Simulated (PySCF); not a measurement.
**Dipole moment and polarisability of Cu(IH)(CF3)**

Cu(IH)(CF3), C₄H₄CuF₃N₂ (singlet state).
Cartesian coordinates in Å at the PBE0-D3(BJ)/def2-SVP level; atoms count from 1:
```xyz
14
C4H4CuF3N2 angstrom
Cu     0.0025   -0.0186   -1.4741
C      0.0039   -0.0280    0.4339
N      0.4003   -1.0021    1.2819
C      0.2560   -0.6491    2.6054
C     -0.2576    0.6091    2.5999
N     -0.3975    0.9518    1.2733
H      0.7668   -1.8864    0.9535
H      0.5225   -1.3048    3.4290
H     -0.5285    1.2705    3.4175
H     -0.7582    1.8353    0.9366
C     -0.0060    0.0285   -3.4319
F     -1.0813   -0.5764   -4.0136
F      1.0708   -0.5672   -4.0213
F     -0.0133    1.2935   -3.9469
```

Level: CAM-B3LYP/def2-SVPD (PySCF), static field, nuclei fixed, core orbitals frozen in the response. The polarisability tensor in these axes (au):

```
x    66.09  -7.00   0.01
y    -7.00  80.37  -0.22
z     0.01  -0.22 111.06
```

Question: What are the eigenvalues, a third of the trace, and Δα (Δα² = ½Σ(αi − αj)² over the three pairs)?

Answer: Principal values 63.23, 83.23 and 111.06 au; mean 85.84 au = 12.72 Å³ = 14.15 × 10⁻⁴⁰ C²·m²/J; Δα = 41.61 au (48 % of the mean).

Question: What is the dipole moment, and where does it point?

Answer: (0.02, -0.16, 12.25) D, 12.26 D in size, pointing from the negative to the positive side. Measured along this direction, the outermost atoms are F13, F12 and F14 at the negative end and H8 and H9 at the positive end.

Question: Refractivity n − 1 of an ideal gas of it at 500 K and 1 atm, from the electronic α?

Answer: N = p/kT = 1.4678 × 10¹⁹ cm⁻³, so n − 1 = 2π × N × 12.72 × 10⁻²⁴ cm³ = 1173 × 10⁻⁶ at long wavelengths, for an ideal gas.

Question: Molar refractivity from α?

Answer: Lorentz–Lorenz: R = (4π/3)N_A α = 2.5225 cm³/(mol·Å³) × 12.72 Å³ = 32.1 cm³/mol, in the limit of long wavelengths.

Question: Rayleigh depolarisation ratio (linearly polarised light, static tensor)?

Answer: ρ = 3Δα²/(45ᾱ² + 4Δα²) = 5194.4/(331559 + 6925.9) = 0.0153.

Question: Give the eigenvalues of the traceless quadrupole moment Θ = ½Σq(3rr − r²1), origin at the centre of nuclear charge.

Answer: -10.39, -0.65, 11.04 D·Å. The values depend on the origin, since the dipole doesn't vanish. The electronic extent ⟨r²⟩ about the same centre is 2438 bohr², a root-mean-square distance of 2.64 Å for the 98 electrons.

Geometry: PBE0-D3(BJ)/def2-SVP; no solvent, vibrations or thermal averaging.

The TDDFT CAM-B3LYP/def2-SVPD run behind this (14 atoms in its input) took 7 min (wall time) on one thread of Intel Xeon at 2.5 GHz, with a peak memory of 1.6 GiB. The host was shared, so the time is rough.
